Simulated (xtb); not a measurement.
xtb input (GFN-FF):

```bash
xtb mol.xyz --gfnff --opt tight --chrg 0 --uhf 0
```
mol.xyz:
```
13

C      2.58349161    -0.74363657     0.46333470
Se     1.60747562     0.27297430    -0.91425861
C     -0.15744583    -0.21361312    -0.40396455
C     -0.95597250    -1.14152921    -1.00397649
C     -2.25435489    -1.29330836    -0.43434704
C     -2.51531122    -0.48925392     0.63063072
Se    -1.06325147     0.61537245     1.02751835
H      2.29567063    -0.39247558     1.45025779
H      3.64174257    -0.55280040     0.29436406
H      2.37061754    -1.80313016     0.35300066
H     -0.61411725    -1.72007435    -1.85132488
H     -2.97740829    -2.00052120    -0.81841761
H     -3.42256949    -0.44674122     1.21122507
```

End of the output:

```
         :::::::::::::::::::::::::::::::::::::::::::::::::::::
         ::                     SUMMARY                     ::
         :::::::::::::::::::::::::::::::::::::::::::::::::::::
         :: total energy              -2.059067300841 Eh    ::
         :: gradient norm              0.000078343230 Eh/a0 ::
         ::.................................................::
         :: bond energy               -2.179514887562 Eh    ::
         :: angle energy               0.003888412645 Eh    ::
         :: torsion energy             0.001652733403 Eh    ::
         :: repulsion energy           0.131750649820 Eh    ::
         :: electrostat energy        -0.007285603175 Eh    ::
         :: dispersion energy         -0.009171912654 Eh    ::
         :: HB energy                 -0.000002243050 Eh    ::
         :: XB energy                  0.000000000000 Eh    ::
         :: bonded atm energy         -0.000384450267 Eh    ::
         :: external energy            0.000000000000 Eh    ::
         :: add. restraining           0.000000000000 Eh    ::
         :: total charge              -0.000000000000 e     ::
         :::::::::::::::::::::::::::::::::::::::::::::::::::::

           -------------------------------------------------
          |                Property Printout                |
           -------------------------------------------------

molecular dipole:
                 x           y           z       tot (Debye)
 q only:       -0.051      -0.451       0.081       1.172
           -------------------------------------------------
          |                Geometry Summary                 |
           -------------------------------------------------

      molecular mass/u    :      224.0201011
Note: The following floating-point exceptions are signalling: IEEE_UNDERFLOW_FLAG IEEE_DENORMAL
normal termination of xtb
   center of mass at/Å    :        0.1149686      -0.1130924      -0.0176122
  moments of inertia/u·Å² :        0.2002935E+03   0.6654132E+03   0.8017735E+03
rotational constants/cm⁻¹ :        0.8416464E-01   0.2533408E-01   0.2102543E-01

 * 10 selected distances

     #   Z          #   Z                                           value/Å
     1   6 C        2  34 Se                                      1.9033891 (max)
     3   6 C        4   6 C                                       1.3298588
     5   6 C        6   6 C                                       1.3286499
     6   6 C        7  34 Se                                      1.8903957
     1   6 C        8   1 H                                       1.0868369
     1   6 C        9   1 H                                       1.0868754
     1   6 C       10   1 H                                       1.0868433
     4   6 C       11   1 H                                       1.0791363
     5   6 C       12   1 H                                       1.0796527
     6   6 C       13   1 H                                       1.0736857 (min)

 * 3 distinct bonds (by element types)

   Z      Z             #   av. dist./Å        max./Å        min./Å
   1 H    6 C           6     1.0821717     1.0868754     1.0736857
   6 C    6 C           2     1.3292543     1.3298588     1.3286499
   6 C   34 Se          2     1.8968924     1.9033891     1.8903957

optimized geometry written to: xtbopt.xyz

           -------------------------------------------------
          | TOTAL ENERGY               -2.059067300841 Eh   |
          | GRADIENT NORM               0.000078343230 Eh/α |
           -------------------------------------------------
########################################################################
[WARNING] Runtime exception occurred
-1- gfnff_setup: Could not read topology file.
########################################################################

------------------------------------------------------------------------
------------------------------------------------------------------------
 total:
 SCF:
 ANC optimizer:
```
